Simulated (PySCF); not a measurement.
Fr⁴³⁺: ionisation energy

Fr⁴³⁺ [Kr] 4d8 [4d3/2^4 4d5/2^4, M_J = 4] → Fr⁴⁴⁺ [Kr] 4d7 [4d3/2^4 4d5/2^3, M_J = 9/2], as a difference of total energies. Computed with PySCF 2.14 in an even-tempered Gaussian basis (16 s from 5.5 bohr⁻², ratio 2.8; 14 p from 7.2 bohr⁻², ratio 2.8; 9 d from 7.2 bohr⁻², ratio 2.8; 3 f from 31 bohr⁻², ratio 3), with the two-component X2C-1e Hamiltonian. Correlated levels: [Ar] 3d10 frozen; the 90 highest virtual spinors dropped. "Screened" scales the spin-orbit matrix elements by Boettger's factors to mimic the two-electron term; Breit and QED terms are absent.

```json
{"method": "GHF (spin-free)", "ionisation energy (eV)": "2262.8"}
{"method": "GMP2 (spin-free)", "ionisation energy (eV)": "2263.2"}
{"method": "GHF (screened spin-orbit)", "ionisation energy (eV)": "2246.6"}
{"method": "GMP2 (screened spin-orbit)", "ionisation energy (eV)": "2246.9"}
```

Breit and QED terms and the two-electron picture change are absent.

The spin-free rows relax to the high-spin LS determinant and lack the spin-orbit shift.

The labels give the starting determinants; with spin-orbit coupling the two ends relaxed to ⟨J²⟩ = 20.00, ⟨L²⟩ = 13.32, ⟨S²⟩ = 1.89 and ⟨J²⟩ = 24.75, ⟨L²⟩ = 16.27, ⟨S²⟩ = 2.61.

For comparison: 2247 ± 4 eV (theoretical estimate listed by NIST; NIST Atomic Spectra Database, ionization energies).
